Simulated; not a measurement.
Neutral uranium, configuration [Rn] 5f3 6d1 7s(up 1, down 1).

Method: scalar-relativistic Kohn-Sham, PBE, spin-polarised, spherical densities, finite nucleus; open shells are filled with parallel spins first (spin-orbit coupling, left out, can overturn this in heavy ions); Fermi nuclear charge, rms radius 5.8571 fm; computed with a radial shooting solver on a logarithmic mesh with Libxc functionals.

Energy parts (hartree):
total: -27961.4510
kinetic: 32836.8741
electron-nucleus: -70737.8314
Hartree: 10411.1896
exchange-correlation: -471.6833

Orbitals (lengths in bohr, moments of r in powers of bohr; <r^-3> diverges for s and p1/2; r(90%) holds 90 % of the orbital's charge):
orbital,occ.,eigenvalue (hartree),r(90%),<r^-3>,<r^4>,<r>
1s down,1,-4259.960,0.0253,-,1.961e-07,0.01366
1s up,1,-4259.960,0.0253,-,1.961e-07,0.01366
2s up,1,-796.6117,0.0896,-,0.00002685,0.05733
2s down,1,-796.6111,0.0896,-,0.00002685,0.05733
2p up,3,-662.3463,0.0874,47490,0.00002441,0.05340
2p down,3,-662.3458,0.0874,47490,0.00002441,0.05340
3s up,1,-201.1470,0.217,-,0.0009469,0.1479
3s down,1,-201.1376,0.217,-,0.0009469,0.1479
3p up,3,-163.8482,0.228,11520,0.001128,0.1521
3p down,3,-163.8384,0.228,11520,0.001128,0.1521
3d up,5,-131.3582,0.214,1281,0.0008712,0.1383
3d down,5,-131.3505,0.214,1281,0.0008711,0.1383
4s up,1,-51.25213,0.458,-,0.01915,0.3203
4s down,1,-51.24568,0.458,-,0.01915,0.3203
4p up,3,-39.05893,0.498,3027,0.02658,0.3449
4p down,3,-39.05357,0.498,3027,0.02657,0.3449
4d up,5,-26.74618,0.529,306.7,0.03346,0.3580
4d down,5,-26.74032,0.529,306.6,0.03344,0.3580
4f up,7,-13.69690,0.550,68.45,0.03876,0.3546
4f down,7,-13.68762,0.549,68.44,0.03868,0.3546
5s up,1,-11.39077,0.942,-,0.3479,0.6678
5s down,1,-11.35837,0.941,-,0.3460,0.6670
5p up,3,-7.62857,1.07,712.3,0.5745,0.7519
5p down,3,-7.58498,1.07,716.2,0.5703,0.7506
5d up,5,-3.65675,1.29,58.58,1.193,0.8842
5d down,5,-3.60057,1.28,59.05,1.183,0.8821
6s up,1,-1.78003,2.09,-,8.381,1.471
6s down,1,-1.71241,2.10,-,8.491,1.475
6p up,3,-0.87643,2.62,114.8,20.70,1.816
6p down,3,-0.81682,2.64,112.6,21.50,1.828
7s up,1,-0.16410,5.86,-,510.2,4.008
5f up,3,-0.14663,2.43,5.425,19.64,1.486
7s down,1,-0.14074,6.14,-,615.2,4.175
6d up,1,-0.09877,5.04,3.809,291.8,3.193
5f down,0,-0.08282,2.53,5.339,26.73,1.528
6d down,0,-0.06449,5.63,3.205,466.3,3.479

The highest occupied level is 6d up at -2.688 eV. Spin moment in Bohr magnetons: 4. Summed over all electrons, <r^2> = 104.4 bohr^2, which gives a Langevin (diamagnetic) susceptibility term of -82.7 x 10^-6 cm^3/mol.

Timing: the calculation behind this took 0.55 s on one thread (processor not recorded).
